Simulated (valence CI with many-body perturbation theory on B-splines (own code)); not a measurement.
The numbers below are computed, except where a source is named.
## Hyperfine factors and g values of Fm⁶⁷⁺

Level of theory: valence CI with perturbative core correlation (CI+MBPT): five valence electrons over a frozen Dirac-Fock core [Ar] 3d10, a basis of 11 s, 11 p, 10 d, 8 f, 5 g, 2 h functions for each j, with the one-electron correlation potential Σ1, the two-electron term Σ2, the three-electron term Σ3, Breit, model QED; selected CI, second order for the rest, scaled by the run's own slope (own B-spline code, finite nucleus).

No measured spectrum was set against this ion. As an estimate, large intervals hold to a few tenths of a per cent, small ones and those within an open d or f shell to about a per cent. Among the levels kept, up to 2100 cm⁻¹ of a level comes from second order outside the variational space, and about a tenth of that is noise between levels of different J, which matters for small intervals.

A/g_I is the dipole constant over the nuclear g factor μ/I (μ in nuclear magnetons, uniformly magnetised nucleus), B/Q the quadrupole constant per barn. Both hold the static response of the core; the bare values leave it out. Large factors of s and p1/2 electrons are usually good to 5 to 10 %; those of open d and f shells near neutrality can be off by tens of per cent, and small factors of p3/2, d and f electrons come from cancelling terms and can be off by a factor of two or in sign, in half-filled shells by more. B is blank for J = 1/2, where it vanishes, and for nearly pure S terms. Energies count from the lowest level.

Levels are named by their leading jj configuration (3d3/2^4 stands for four electrons in 3d with j = 3/2), which in mixed levels can hold well under half, so a name can repeat and another be missing. Letters in brackets count levels of one name in rising energy.

| Level | E (× 10³ cm⁻¹) | g | A/g_I (MHz) | A/g_I bare | B/Q (MHz/b) | B/Q bare |
| --- | --- | --- | --- | --- | --- | --- |
| (4s^2 4p1/2^2 4p3/2) J=3/2 | 0.00 | 1.332 | 190000 | 183000 | 418000 | 408000 |
| (4s^2 4p1/2^2 4d3/2) J=3/2 | 2023.1 | 0.783 | 101000 | 101000 | 77900 | 77200 |
| (4s^2 4p1/2^2 4d5/2) J=5/2 | 2897.5 | 1.193 | 38300 | 38900 | 62000 | 61100 |
| (4s^2 4p1/2 4p3/2^2) J=3/2 | 3886.3 | 1.457 | -456000 | -448000 | 19500 | 19000 |
| (4s^2 4p1/2 4p3/2^2) J=5/2 | 3949.4 | 1.188 | 839000 | 817000 | -448 | -397 |
| (4s^2 4p1/2 4p3/2^2) J=1/2 | 4036.2 | 0.650 | 3430000 | 3350000 |  |  |
| (4s^2 4p1/2^2 4f5/2) J=5/2 | 5091.9 | 0.845 | 18700 | 20900 | 9860 | 7680 |
| (4s 4p1/2^2 4p3/2^2) J=5/2 | 5296.7 | 1.460 | 1930000 | 1880000 | 55100 | 53900 |
| (4s^2 4p1/2^2 4f7/2) J=7/2 | 5363.2 | 1.135 | 12200 | 13500 | 2650 | -921 |
| (4s 4p1/2^2 4p3/2^2) J=1/2 | 5487.4 | 2.020 | 8750000 | 8530000 |  |  |
| (4s 4p1/2^2 4p3/2^2) J=3/2 | 5502.1 | 1.177 | -1470000 | -1440000 | -38000 | -37200 |
| (4s^2 4p1/2 4p3/2 4d3/2) J=5/2 [a] | 5893.9 | 0.959 | 628000 | 613000 | -38700 | -37300 |
| (4s^2 4p1/2 4p3/2 4d3/2) J=3/2 [a] | 5906.0 | 0.891 | 592000 | 579000 | -249000 | -243000 |
| (4s^2 4p1/2 4p3/2 4d3/2) J=1/2 [a] | 5906.1 | 0.190 | 1470000 | 1440000 |  |  |
| (4s^2 4p1/2 4p3/2 4d3/2) J=7/2 | 5962.8 | 1.012 | 614000 | 600000 | 483000 | 473000 |
| (4s^2 4p1/2 4p3/2 4d3/2) J=5/2 [b] | 6147.2 | 1.143 | -123000 | -120000 | 448000 | 438000 |
| (4s^2 4p1/2 4p3/2 4d3/2) J=3/2 [b] | 6177.3 | 1.188 | 17200 | 15700 | 34700 | 33300 |
| (4s^2 4p1/2 4p3/2 4d3/2) J=1/2 [b] | 6186.0 | 1.678 | 1330000 | 1290000 |  |  |
| (4s^2 4p1/2 4p3/2 4d5/2) J=7/2 [a] | 6672.0 | 1.305 | -275000 | -269000 | 456000 | 446000 |
| (4s^2 4p1/2 4p3/2 4d5/2) J=9/2 | 6746.2 | 1.178 | 465000 | 454000 | 474000 | 463000 |
| (4s^2 4p1/2 4p3/2 4d5/2) J=3/2 [a] | 6760.5 | 1.325 | -615000 | -598000 | -167000 | -163000 |
| (4s^2 4p1/2 4p3/2 4d5/2) J=5/2 [a] | 6784.4 | 1.108 | 680000 | 665000 | -305000 | -298000 |
| (4s^2 4p1/2 4p3/2 4d5/2) J=5/2 [b] | 6898.7 | 1.291 | -315000 | -307000 | -3780 | -3360 |
| (4s^2 4p1/2 4p3/2 4d5/2) J=7/2 [b] | 6919.7 | 1.133 | 559000 | 546000 | -32200 | -31000 |
| (4s^2 4p1/2 4p3/2 4d5/2) J=3/2 [b] | 6951.7 | 0.936 | 1080000 | 1050000 | 42100 | 41300 |
| (4s^2 4p1/2 4p3/2 4d5/2) J=1/2 | 6967.6 | 1.215 | -1140000 | -1100000 |  |  |
| (4s 4p1/2^2 4p3/2 4d3/2) J=5/2 [a] | 7294.5 | 1.243 | 1470000 | 1430000 | 140000 | 137000 |
| (4s 4p1/2^2 4p3/2 4d3/2) J=3/2 [a] | 7301.5 | 1.250 | 740000 | 720000 | 5600 | 4850 |
| (4s 4p1/2^2 4p3/2 4d3/2) J=1/2 [a] | 7306.0 | 2.301 | 4740000 | 4610000 |  |  |
| (4s 4p1/2^2 4p3/2 4d3/2) J=7/2 | 7362.6 | 1.222 | 1410000 | 1370000 | 474000 | 464000 |
| (4s 4p1/2^2 4p3/2 4d3/2) J=3/2 [b] | 7477.0 | 1.004 | 714000 | 696000 | -225000 | -219000 |
| (4s 4p1/2^2 4p3/2 4d3/2) J=5/2 [b] | 7538.1 | 0.924 | -646000 | -630000 | 286000 | 281000 |
| (4s 4p1/2^2 4p3/2 4d3/2) J=1/2 [b] | 7546.0 | 0.542 | 1460000 | 1430000 |  |  |
| (4s^2 4p3/2^3) J=3/2 | 7933.0 | 1.314 | 192000 | 185000 | -437000 | -427000 |
| (4s^2 4p1/2 4d3/2^2) J=5/2 | 7967.2 | 0.758 | 730000 | 714000 | 29700 | 29000 |
| (4s 4p1/2^2 4p3/2 4d5/2) J=9/2 | 8057.2 | 1.333 | 1090000 | 1060000 | 476000 | 466000 |
| (4s 4p1/2^2 4p3/2 4d5/2) J=5/2 [a] | 8176.2 | 1.366 | 1730000 | 1680000 | -241000 | -235000 |
| (4s^2 4p1/2 4d3/2^2) J=1/2 | 8195.8 | 0.643 | 3420000 | 3340000 |  |  |
| (4s 4p1/2^2 4p3/2 4d5/2) J=7/2 [a] | 8235.2 | 1.258 | 546000 | 533000 | 256000 | 251000 |
| (4s^2 4p1/2 4d3/2^2) J=3/2 | 8236.5 | 0.958 | -805000 | -782000 | -115000 | -112000 |

The calculation behind this needed 5 min (wall time) on one thread of Arm Neoverse V2. The host was shared with other jobs, which can slow a run.
